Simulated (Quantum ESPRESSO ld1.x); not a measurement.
Species: Ra4+. Configuration: [Hg] 6p4. All-electron calculation, scalar-relativistic Kohn-Sham, relativistic LDA (MacDonald-Vosko exchange, VWN5 correlation), spin-unpolarised, spherical densities, point nucleus. Program: ld1.x of Quantum ESPRESSO 7.5.

X-ray form factor f0, the Fourier transform of the density (f0(0) = 84):

| sin(theta)/lambda (1/angstrom) | f0 (electrons) |
|---|---|
| 0.05 | 83.178 |
| 0.1 | 80.879 |
| 0.15 | 77.534 |
| 0.2 | 73.651 |
| 0.25 | 69.656 |
| 0.3 | 65.808 |
| 0.4 | 58.902 |
| 0.5 | 52.979 |
| 0.6 | 47.844 |
| 0.8 | 39.566 |
| 1 | 33.318 |
| 1.25 | 27.219 |
| 1.5 | 22.460 |
| 2 | 16.501 |

Time and hardware: the calculation behind this took 1.5 s of wall time on one thread (processor not recorded).
